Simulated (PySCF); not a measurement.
Someone meant to run B3LYP/3-21G run with PySCF on C₂H₇Si (SMILES C[SiH]C), doublet, geometry from GFN2-xTB.

Input for PySCF:
```python
from pyscf import gto, scf, dft

mol = gto.Mole()
mol.atom = '''
    C    -1.561851    0.494542    0.032452
    Si   -0.000348   -0.582102    0.136776
    C     1.568961    0.455053   -0.127646
    H    -1.642629    0.962311   -0.948089
    H    -2.459033   -0.096468    0.189415
    H    -1.554842    1.288253    0.774352
    H    -0.062279   -1.713336   -0.795304
    H     1.561054    0.921903   -1.111913
    H     2.462319   -0.158542   -0.062244
    H     1.657624    1.247734    0.610079
'''
mol.basis = '3-21g'
mol.charge = 0
mol.spin = 1
mol.verbose = 4
mol.build()

mf = dft.UKS(mol)
mf.xc = 'b3llyp'
mf.kernel()
mf.analyze()
```

It wrote (shortened):

```
[INPUT]  6 H     -1.554842000000   1.288253000000   0.774352000000 AA   -2.938225546971   2.434445349149   1.463313204009 Bohr   0.0
[INPUT]  7 H     -0.062279000000  -1.713336000000  -0.795304000000 AA   -0.117690253312  -3.237735799358  -1.502906745771 Bohr   0.0
[INPUT]  8 H      1.561054000000   0.921903000000  -1.111913000000 AA    2.949964525657   1.742144183415  -2.101211044344 Bohr   0.0
[INPUT]  9 H      2.462319000000  -0.158542000000  -0.062244000000 AA    4.653108541313  -0.299600959241  -0.117624112897 Bohr   0.0
[INPUT] 10 H      1.657624000000   1.247734000000   0.610079000000 AA    3.132455377506   2.357875536308   1.152882224349 Bohr   0.0

nuclear repulsion = 104.785996549337
number of shells = 31
number of NR pGTOs = 78
number of NR cGTOs = 45
basis = 3-21g
ecp = {}

******** <class 'pyscf.dft.uks.UKS'> ********
method = UKS
initial guess = minao
damping factor = 0
level_shift factor = 0
DIIS = <class 'pyscf.scf.diis.CDIIS'>
diis_start_cycle = 1
diis_space = 8
diis_damp = 0
SCF conv_tol = 1e-09
SCF conv_tol_grad = None
SCF max_cycles = 50
direct_scf = True
direct_scf_tol = 1e-13
number electrons alpha = 17  beta = 16
XC library pyscf.dft.libxc version 7.1.2
    S. Lehtola, C. Steigemann, M. J. T. Oliveira, and M. A. L. Marques,  SoftwareX 7, 1–5 (2018)
XC functionals = b3llyp
Traceback (most recent call last):
  File "input.py", line 24, in <module>
  File "<string>", line 2, in kernel
  File "site-packages/pyscf/scf/hf.py", line 2089, in scf
  File "site-packages/pyscf/dft/uks.py", line 184, in dump_flags
  File "site-packages/pyscf/dft/rks.py", line 367, in dump_flags
  File "site-packages/pyscf/dft/libxc.py", line 301, in xc_reference
  File "site-packages/pyscf/dft/libxc.py", line 1435, in _get_xc
  File "site-packages/pyscf/dft/libxc.py", line 1426, in _get_system_xc
  File "site-packages/pyscf/dft/libxc.py", line 1279, in __init__
  File "site-packages/pyscf/dft/libxc.py", line 686, in parse_xc
  File "site-packages/pyscf/dft/libxc.py", line 637, in parse_token
KeyError: "LibXCFunctional: name 'B3LLYP' not found."
```

**Question.** Why isn't this the intended calculation, and what should change?

**Answer.** The functional is misspelt as b3llyp. The program stops before any SCF cycle: `KeyError: "LibXCFunctional: name 'B3LLYP' not found."`. Mend: type b3lyp.
```diff
 mf = dft.UKS(mol)
-mf.xc = 'b3llyp'
+mf.xc = 'b3lyp'
 mf.kernel()
```
The mended run converges to -367.93622 Eh.
